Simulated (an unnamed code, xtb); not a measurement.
Two isomers of C2H9GeNSi2

Structure a: `C[Si@@H](C#N)[GeH2][SiH3]`, a singlet. Structure b: `C=[C]1[SiH2][N]([SiH3])[GeH2]1`, a singlet. Both are isolated molecules in the gas phase, relaxed with B3LYP/def2-SVP; each stands in its lowest conformer found.

a (Å):

```xyz
15

C    -2.4837   -1.2107   -2.8833
C    -1.3221   -1.0732   -0.0705
Ge    1.0809   -0.7387   -2.5276
N    -1.3796   -1.5236    0.9992
Si   -1.1841   -0.3774   -1.8028
Si    2.7031    0.1705   -1.0078
H    -2.4448   -0.8017   -3.9055
H    -3.4928   -1.0368   -2.4775
H    -2.3119   -2.2966   -2.9380
H    -1.4520    1.0826   -1.6668
H     1.2356   -0.0864   -3.9234
H     1.3016   -2.2589   -2.7073
H     2.4628    1.6336   -0.8434
H     4.0768   -0.0397   -1.5504
H     2.5853   -0.5011    0.3171
```

b (Å):

```yaml
atoms:
  - { symbol: C, position_ang: [-1.0469, 1.0740, -2.7631] }
  - { symbol: C, position_ang: [-0.6333, 0.6793, -1.5549] }
  - { symbol: Ge, position_ang: [0.7647, -0.5657, -0.9283] }
  - { symbol: N, position_ang: [0.1608, -0.0572, 0.7931] }
  - { symbol: Si, position_ang: [-1.1016, 1.0475, 0.2430] }
  - { symbol: Si, position_ang: [0.6941, -0.5477, 2.3767] }
  - { symbol: H, position_ang: [-0.6009, 0.7048, -3.6957] }
  - { symbol: H, position_ang: [-1.8641, 1.7967, -2.8913] }
  - { symbol: H, position_ang: [-0.9142, 2.4668, 0.6775] }
  - { symbol: H, position_ang: [-2.4923, 0.6503, 0.6272] }
  - { symbol: H, position_ang: [0.3334, -1.9661, 2.6900] }
  - { symbol: H, position_ang: [2.1803, -0.4358, 2.5028] }
  - { symbol: H, position_ang: [0.0543, 0.3328, 3.4005] }
  - { symbol: H, position_ang: [2.2436, -0.1826, -1.1746] }
  - { symbol: H, position_ang: [0.5647, -2.0738, -1.2143] }
```

Estimate which is lower in electronic energy at CCSD(T)/def2-SVP + ΔMP2/def2-TZVPP, and by roughly how much.

Not settled: CCSD(T)/def2-SVP + ΔMP2/def2-TZVPP gives E(b) − E(a) = −16.3 kJ/mol, but this leans on the basis-set step: CCSD(T) alone gives +7.3 kJ/mol.

How the difference moves with the method:

| level | geometry | E(b) − E(a) (kJ/mol) | departure from the last row (kJ/mol) | job, with rough time for the two |
| --- | --- | --- | --- | --- |
| GFN2-xTB | GFN2-xTB | −97.0 | −80.7 | optimisation |
| HF/STO-3G | GFN2-xTB | +142.4 | +158.7 | single point, 0.67 s |
| r2SCAN-D4/def2-SVP | GFN2-xTB | −7.1 | +9.3 | single point, 5.2 s |
| B3LYP/def2-SVP | B3LYP/def2-SVP | +5.1 | +21.5 | optimisation, 2.5 min |
| HF/def2-SVP | B3LYP/def2-SVP | −6.2 | +10.2 | part of the CCSD(T) run |
| MP2/def2-SVP | B3LYP/def2-SVP | +4.8 | +21.1 | part of the CCSD(T) run |
| CCSD(T)/def2-SVP | B3LYP/def2-SVP | +7.3 | +23.7 | single point |
| CCSD(T)/def2-SVP + ΔMP2/def2-TZVPP | B3LYP/def2-SVP | −16.3 |  | single point, 1.7 min |

As drawn, b has 1 C=C, 2 N–Si, 1 Ge–N, 1 C–Ge, 1 Si–H in place of 1 C–Si, 1 C≡N, 2 Ge–Si, 1 C–H. Structure a has no ring, b a 4-membered ring.

HF/STO-3G, B3LYP/def2-SVP, MP2/def2-SVP, CCSD(T)/def2-SVP put the two in the other order. The largest departure from CCSD(T)/def2-SVP + ΔMP2/def2-TZVPP is that of HF/STO-3G, 158.7 kJ/mol. A small imaginary or near-zero mode remains, so no thermal terms are given. The last row adds to CCSD(T) the change of the MP2 difference between the two basis sets, here −23.7 kJ/mol, a large step that makes the value less sure.

The correlated steps freeze 22 core orbitals; the filled d shell of Ge is correlated, in a basis made for valence electrons. Programs: unnamed code, xtb 6.7.1; the last row on 4 threads of Arm Neoverse V1 on a shared host.
